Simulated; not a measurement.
Q: These are the eigenvalues of the occupied orbitals of an atom or ion with whole-number occupations (hartree). Calculated with a radial shooting solver on a logarithmic mesh with Libxc functionals: Dirac Kohn-Sham, Wu-Cohen GGA, spin-unpolarised, spherical densities, finite nucleus; Fermi nuclear charge, rms radius of each element as measured or else 0.836 A^(1/3) + 0.57 fm.

orbital  eigenvalue
1s1/2     -6220.263
2s1/2     -1236.906
2p1/2     -1202.504
2p3/2     -894.1487
3s1/2     -327.5630
3p1/2     -310.9868
3p3/2     -237.2254
3d3/2     -211.1701
3d5/2     -197.8547
4s1/2     -91.57782
4p1/2     -83.60602
4p3/2     -62.98735
4d3/2     -50.49984
4d5/2     -47.01355
4f5/2     -30.57826
4f7/2     -29.57334
5s1/2     -23.19944
5p1/2     -19.74075
5p3/2     -14.06689
5d3/2      -9.01580
5d5/2      -8.19398
6s1/2      -4.57108
6p1/2      -3.42836
5f5/2      -2.40976
6p3/2      -2.40562
5f7/2      -2.25943
6d3/2      -1.16008

Which element is it, and in what charge state? The configuration may be excited. Open shells, if any, fill j = l - 1/2 first.

A: Z = 107, bohrium, charge +3: Bh3+ in [Rn] 5f14 6d4. The list shows which subshells hold electrons but not how many an open one holds; the 1s level, -6220.3 hartree, gives Z - s = 111.5 by -(Z - s)^2/2, which with screening and relativity narrows Z to a few neighbours, and the depths of the outer levels then fix element, charge and occupations together.

The calculation behind this needed 0.29 s on one thread of Arm Neoverse N1. The host was shared with other jobs, which can slow a run.
